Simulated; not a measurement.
Coupled-cluster diagnostics for Ga(C5H4Me) (C6H7Ga).

Geometry of the singlet (PBE-D4/def2-SVP):

```csv
atom,x (Å),y (Å),z (Å)
C1,-0.1556,-0.0116,0.5197
C2,-0.6415,0.2171,1.9218
C3,-0.9440,-0.4509,-0.5936
C4,-0.0828,-0.6276,-1.7223
C5,1.2436,-0.2905,-1.3177
C6,1.1977,0.0932,0.0598
Ga7,-0.0839,1.7743,-1.2017
H8,-0.0248,0.9698,2.4518
H9,-0.5942,-0.7219,2.5147
H10,-1.6942,0.5625,1.9401
H11,-2.0263,-0.6363,-0.5725
H12,-0.3892,-0.9609,-2.7221
H13,2.1398,-0.3182,-1.9506
H14,2.0554,0.4009,0.6728
```

Correlated methods freeze 15 core orbitals; core or outer-core shells of Ga are correlated, in sets that lack core-valence functions.

Problem. Estimate the CCSD(T) correlation energy, the shares of MP2 and (T), T1 and the reference's ⟨S²⟩ for: charge 0, singlet, own geometry in def2-SVP; and the rough time on 4 threads of Intel Xeon on a shared host.

Solution. 
```json
{"state": "charge 0, singlet, own geometry", "basis": "def2-SVP", "correlation (eV)": "-29.728", "MP2 share (%)": "93.0", "(T) share (%)": "4.3", "T1": "0.011", "⟨S²⟩ (pure)": "0.00 (0.00)", "wall time": "21 s"}
```
Customary marks for T1 are 0.02 (closed shells), 0.045 (open shells) and about 0.05 (3d metals). T1 stays under 0.02 throughout.
